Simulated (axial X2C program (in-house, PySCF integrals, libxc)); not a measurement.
Ionising NaRa

Calculated with an axial X2C code built on PySCF integrals, spin-free (one-electron X2C) or two-component (2c: spin–orbit coupling with atomic mean-field Coulomb and Gaunt terms, which also bring small scalar terms), in Dyall basis sets with cores contracted in-house; open shells are unrestricted.

Basis sets: Na dyall-cv3z, Ra dyall-cv3z. Frozen shells (counts by l): NaRa Ra 5s4p3d1f, Na 2s1p, 11 electrons correlated; NaRa⁺ Ra 5s4p3d1f, Na 2s1p, 10 electrons correlated. Coupled cluster in natural virtuals with an MP2 remainder. Where the outer core of a metal is frozen, bonds come out longer and ionisation energies lower.

| Hamiltonian | level | NaRa state | Re (Å) | ωe (cm⁻¹) | De (eV) |
| --- | --- | --- | --- | --- | --- |
| spin-free | PBE0 | M_S = 1/2, Λ = 0 | 4.144 | 77.8 | 0.24 |
| 2c | PBE0 | Ω = 1/2 | 4.121 | 79.4 | 0.24 |
| 2c | CCSD | Ω = 1/2 | 4.263 | 65.5 | 0.13 |
| 2c | CCSD(T) | Ω = 1/2 | 4.266 | 64.8 | 0.13 |

Adiabatic ionisation energy (minimum to minimum, no zero-point term) and constants of NaRa⁺:

```tsv
Hamiltonian	level	NaRa⁺ state	IE (eV)	Re (Å)	ωe (cm⁻¹)	De (eV)	fragments
spin-free	PBE0	M_S = 0, Λ = 0	4.20	3.879	111.7	1.22	Ra+ + Na
2c	PBE0	Ω = 0	4.21	3.873	112.1	1.23	Ra+ + Na
2c	CCSD	Ω = 0	4.00	3.985	104.7	1.09	Ra + Na+
2c	CCSD(T)	Ω = 0	4.01	3.990	103.5	1.08	Ra + Na+
```

(1) Add the zero-point terms to the ionisation energy at CCSD(T), 2c, and say whether the electron removed was bonding.

(2) Close the cycle De(NaRa⁺) + IE(NaRa) = De(NaRa) + IE(Na) to find the atomic ionisation energy at CCSD(T), 2c.

Each entry is the lowest single determinant of a limited PBE0 search at one distance. De goes to single-determinant-based atoms at the same level (for ions the charge split of lowest energy) and is withheld (n/a) where an atom does not fit its ground term or J level. Main or longest-lived isotopes. One determinant is a doubtful description, or other states lie close, for NaRa, NaRa⁺; these need not be ground states, and all values refer to the states named.

Answers

(1) IE0 = IE + (ωe⁺ − ωe)/2 = 4.01 + (0.002) = 4.01 eV. Re changes by -0.276 Å, so the bond shortens, as on loss of an antibonding or a polarising non-bonding electron.

(2) IE(Na) = 1.08 + 4.01 − 0.13 = 4.96 eV, for the determinants used.

Cost: 6 timed runs behind this (inputs of 2 atoms) needed 5.7 to 44 s of wall time each (median 8.9 s), on one thread of Arm Neoverse V2 or Intel Xeon Platinum 8559C (Emerald Rapids). The hosts were shared, so the times are rough.
